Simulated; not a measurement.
## One elementary step

Start structure (Si2H6O3F2, closed shell), relaxed at PBE0-D4/def2-TZVP:

Si1  (-0.610, -0.136, 1.374)
O2  (-0.202, -0.451, -0.163)
Si3  (-0.485, -1.530, -1.378)
F4  (-0.050, -1.288, 2.297)
F5  (-2.180, -0.218, 1.518)
O6  (-0.060, 1.290, 1.837)
H7  (1.190, 1.423, -0.817)
O8  (1.323, 2.232, -0.311)
H9  (-1.904, -1.463, -1.800)
H10  (0.397, -1.135, -2.504)
H11  (-0.149, -2.904, -0.931)
H12  (0.460, 1.791, 1.179)
H13  (2.270, 2.390, -0.302)
(Å)

The step: Si₂H₄O₂F₂ ([OH][Si]([F])([F])[O][SiH3]) + H₂O → SiH₂O₂F₂ ([OH][Si]([OH])([F])[F]) + SiH₄O ([OH][SiH3]); bonds formed: Si1–O8, O2–H7; bonds broken: Si1–O2, H7–O8. Computed with an electronic-structure code (basis: def2-TZVPP and def2-QZVPP); correlated methods freeze the cores. Extrapolation: Hartree–Fock as exp(−7.88 √X), correlation as X^−2.97. Energies below are by CCSD(T) at an estimated basis limit (MP2 extrapolated from triple and quadruple zeta, plus CCSD(T) − MP2 in triple zeta).

Task: What are the electronic barrier and the energy of the step, from the start structure to the end structure? (To be estimated.)

Result: By the calculation: Barrier 1.414 eV; step energy 0.165 eV (uphill); reverse barrier, their difference, 1.249 eV. Barrier and step energy count from the start structure, the reverse barrier from the end structure.

The saddle point: One imaginary mode of 909i cm⁻¹.
```csv
pair,start (Å),saddle (Å),end (Å)
Si1–O8,3.49,1.79,1.64
O2–H7,2.42,1.29,0.97
Si1–O2,1.62,1.89,3.38
H7–O8,0.96,1.13,1.98
```

Zero-point energy (harmonic, PBE0-D4): ZPE is 2.065 eV at the start and 2.011 eV at the saddle, so the barrier goes from 1.414 to 1.360 eV.

No T1 diagnostic of these runs exceeds 0.012.

Labels in which every atom is bracketed show which atoms are joined, not bond orders.

For scale, one of the runs: CCSD(T)/def2-TZVPP, 323 basis functions, launched by `dft run in.yaml --threads 4 --pin off --events-out ev --progress --plain --max-ram 41984MiB --backend cuda --devices 0, --max-vram 37GiB`. Time: 13 s of wall clock on 4 CPU threads of an AMD EPYC 7R13 and a share of one NVIDIA H100; the host was shared. Peak host memory: 0.86 GiB.
